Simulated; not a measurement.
`C[NH][AlH][OH]` + `BO` → `B[O][AlH][OH]` + CH₃NH₂  (ligand exchange at the Al–N bond)

Calculated with an electronic-structure code (gas phase, PBE0-D4/def2-TZVP geometries, no zero-point term in ΔE). CBS: MP2 limit from def2 TZ/QZ plus the TZ coupled-cluster correction, frozen cores. This one scheme is used for every species. DFT in def2-TZVPP. One conformer a species, not always the lowest.

```json
{"level": "CAM-B3LYP-D4", "ΔE (kJ/mol)": "-51.4"}
{"level": "MP2/def2-SVP", "ΔE (kJ/mol)": "-46.4"}
{"level": "MP2/def2-TZVPP", "ΔE (kJ/mol)": "-47.8"}
{"level": "CCSD/CBS(def2)", "ΔE (kJ/mol)": "-51.1"}
```

(1) What does CCSD(T)/CBS give? (An estimate is asked.)

Largest T1 diagnostic among the species: 0.014.

## Answers

(1) Computed: -48.5 kJ/mol. The listed levels differ from it by -2.9, 2.1, 0.7, -2.6 kJ/mol.

At CCSD(T), def2-SVP lies +3.1 kJ/mol from the extrapolated value and def2-TZVPP +0.7 kJ/mol. Leaving LDA and LC-ωPBE aside and taking each functional with its dispersion term where it has one, the values, not all of them listed here, spread over 14.3 kJ/mol, from BHLYP-D4 to revPBE-D4. LDA lies +4.7 kJ/mol from PBE without D4.

CCSD(T)/CBS has its own doubt, a few kJ/mol and more with outer-core shells, so smaller differences from it don't rank the levels.

Wall times of runs on species here (5 to 10 atoms): revPBE-D4/def2-TZVPP single point (4 runs), 0.55 to 2.6 s each; PBE0-D4/def2-TZVP vibrational analysis (4 runs), 13 s to 2.4 min each. They ran on 2 threads of Arm Neoverse V2 or Intel Xeon Platinum 8259CL (where recorded). Some hosts were shared, and the program was a development build.
